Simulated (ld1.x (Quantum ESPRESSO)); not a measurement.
# PBE PAW dataset for rubidium (Rb), scalar-relativistic all-electron reference.

Rb (Z = 37), PAW, made with ld1.x (Quantum ESPRESSO) 7.5 (PBE, scalar-relativistic). Core [Ar] 3d10 4s2, reference 4p6 5s1 5p0. Waves: 5s (bound): rcut 3.85, rcutus 4.10 bohr; 5s channel at 0.9 Ry: rcut 3.85, rcutus 4.10 bohr; 4p (bound): rcut 2.35, rcutus 2.50 bohr; 5p (bound, empty): rcut 2.35, rcutus 2.50 bohr; 4d channel at 0.4 Ry: rcut 3.60, rcutus 4.90 bohr; 4d channel at 3.05 Ry: rcut 3.60, rcutus 4.90 bohr. Local part: all-electron potential smoothed inside 3.35 bohr (lloc = -1). Core correction: Bessel-smoothed model core inside 2.55 bohr. Augmentation charge: PSQ, radius 2.65 bohr.

All-electron outer shells of the reference configuration (PBE, scalar-relativistic, ld1.x):

| shell | level (eV) | outermost node (bohr) | outermost maximum (bohr) |
| --- | --- | --- | --- |
| 3d | -103.96 | – | 0.39 |
| 4s | -31.89 | 0.62 | 1.25 |
| 4p | -15.96 | 0.64 | 1.42 |
| 5s | -2.23 | 1.79 | 4.38 |
| 5p | -0.75 | 2.21 | 6.21 |

Question: Does this generation succeed?

Answer: No. ld1.x (Quantum ESPRESSO) 7.5 stopped with "run_pseudo: Errors in PS-KS equation": the pseudo-atom solver did not find the valence states with the expected number of nodes, which is the usual sign of a ghost state. Before that it printed "Warning: n=1, l=0 expected 0 nodes, found 1".

Cost: the run behind this lasted 0.61 s of wall time on one thread (processor not recorded).
